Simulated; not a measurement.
`[CH3][Sn]([F])([F])[Br]` + `C#N` → `[CH3][Sn]([F])([F])[C]#N` + HBr at 700 K and 1 bar (formal exchange of groups at the Sn–Br bond).

Computed with an electronic-structure code on PBE0-D4/def2-TZVP structures; ΔE is electronic, products minus reactants. CBS: MP2 limit from def2 TZ/QZ plus the TZ coupled-cluster correction, frozen cores. This one scheme is used for every species. Elements past krypton have def2 core potentials. For Br, Sn outer-core shells are correlated without core-valence functions, which leaves a few kJ/mol of doubt a bond. Scalar relativity is left out up to krypton.

```tsv
species	CCSD(T)/CBS energy (Eh)	H − E (kJ/mol)	S (J/(mol·K))
`[CH3][Sn]([F])([F])[Br]`	-3026.91793	182.8	503.1
`C#N`	-93.32098	68.7	235.2
`[CH3][Sn]([F])([F])[C]#N`	-546.28404	209.2	520.2
HBr	-2573.91920	36.5	223.7
```

H − E and S are ideal-gas, rigid-rotor, harmonic terms from PBE0-D4/def2-TZVP. 1 Eh = 2625.50 kJ/mol, R = 8.31446 J/(mol·K).

Task: By hand: ΔE, ΔH, ΔS and ΔG.

Result: ΔE = (-546.28404) + (-2573.91920) − (-3026.91793) − (-93.32098) = 0.03567 Eh = 93.7 kJ/mol. Δ(H − E) = 209.2 + 36.5 − 182.8 − 68.7 = -5.8, so ΔH = 87.9 kJ/mol. ΔS = 520.2 + 223.7 − 503.1 − 235.2 = 5.6 J/(mol·K). ΔG = 87.9 − 700 × (5.6)/1000 = 84.0 kJ/mol.

Task: By hand: the equilibrium constant, and the temperature at which ΔG would vanish if ΔH and ΔS stayed fixed.

Result: log₁₀ K = −ΔG/(RT ln 10) = -6.3. ΔG = 0 at ΔH/ΔS = 15696 K, far beyond where these terms or the molecules hold.

The number of gas molecules stays the same, so ΔS is small and ΔH decides. A doubt of 5 kJ/mol in ΔE shifts log₁₀ K by 0.4 here. Modes under 60 cm⁻¹, often nearly free rotors, make the harmonic entropy too high. These are equilibria of isolated gas molecules and say nothing of rates. Largest T1 diagnostic: 0.014 (customary marks: 0.02 for closed shells, 0.045 for open ones).

Wall-clock times of runs on species here (2 to 9 atoms): PBE0-D4/def2-TZVP relaxation (4 runs), 1.3 to 25 s each on 2 to 4 threads, plus one NVIDIA H100 GPU for one of the runs; PBE0-D4/def2-TZVP vibrational analysis (4 runs), 3.5 s to 2.6 min each on 2 to 4 threads, plus one NVIDIA H100 GPU for one of the runs. They ran on AMD EPYC 7R13 or Arm Neoverse V2 (where recorded). Some hosts and some GPUs were shared with other jobs. The program was a development build.
